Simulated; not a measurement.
Hg2+, 78 electrons, occupied as [Kr] 4d10 4f14 5s1 5p6 5d10 6p1 (not the ground configuration).

Calculated with a radial shooting solver on a logarithmic mesh with Libxc functionals: Dirac Kohn-Sham, LDA (Slater exchange, Perdew-Zunger correlation), spin-unpolarised, spherical densities, finite nucleus; open shells fill j = l - 1/2 first; Fermi nuclear charge, rms radius 5.4648 fm.

Energy parts (Ry):
part                       energy
total                 -39281.8424
kinetic                45267.9712
electron-nucleus      -98931.1587
Hartree                15104.7445
exchange-correlation    -723.3993

Orbitals (lengths in bohr, moments of r in powers of bohr; <r^-3> diverges for s and p1/2):
| orbital | occ. | eigenvalue (Ry) | <r^-3> | <r^2> |
|---|---|---|---|---|
| 1s1/2 | 2 | -6097.476 | - | 0.0003815 |
| 2s1/2 | 2 | -1081.738 | - | 0.005747 |
| 2p1/2 | 2 | -1038.653 | - | 0.004056 |
| 2p3/2 | 4 | -895.6550 | 21420 | 0.005242 |
| 3s1/2 | 2 | -258.2729 | - | 0.03731 |
| 3p1/2 | 2 | -238.7298 | - | 0.03395 |
| 3p3/2 | 4 | -207.0636 | 5004 | 0.04035 |
| 3d3/2 | 4 | -174.4407 | 876.1 | 0.03087 |
| 3d5/2 | 6 | -167.6491 | 722.9 | 0.03261 |
| 4s1/2 | 2 | -58.38489 | - | 0.1803 |
| 4p1/2 | 2 | -49.99129 | - | 0.1834 |
| 4p3/2 | 4 | -42.32450 | 1215 | 0.2157 |
| 4d3/2 | 4 | -28.53862 | 191.5 | 0.2264 |
| 4d5/2 | 6 | -27.10813 | 154.4 | 0.2377 |
| 4f5/2 | 6 | -9.33964 | 32.83 | 0.2752 |
| 4f7/2 | 8 | -9.03001 | 31.17 | 0.2828 |
| 5s1/2 | 1 | -10.67039 | - | 0.8998 |
| 5p1/2 | 2 | -7.85919 | - | 1.042 |
| 5p3/2 | 4 | -6.46246 | 217.9 | 1.255 |
| 5d3/2 | 4 | -2.61175 | 21.74 | 2.130 |
| 5d5/2 | 6 | -2.45393 | 17.01 | 2.284 |
| 6p1/2 | 1 | -1.34909 | - | 8.197 |
| 6p3/2 | 0 | -1.20254 | 22.98 | 9.790 |

The highest occupied level is 6p1/2 at -18.355 eV. Summed over all electrons, <r^2> = 46.92 bohr^2, which gives a Langevin (diamagnetic) susceptibility term of -37.2 x 10^-6 cm^3/mol. The density falls to 0.001 e/bohr^3 at r = 3.86 bohr. The electron density at the nucleus is 2.312e+06 e/bohr^3.

The run behind this needed 0.16 s of wall time on one thread (processor not recorded).
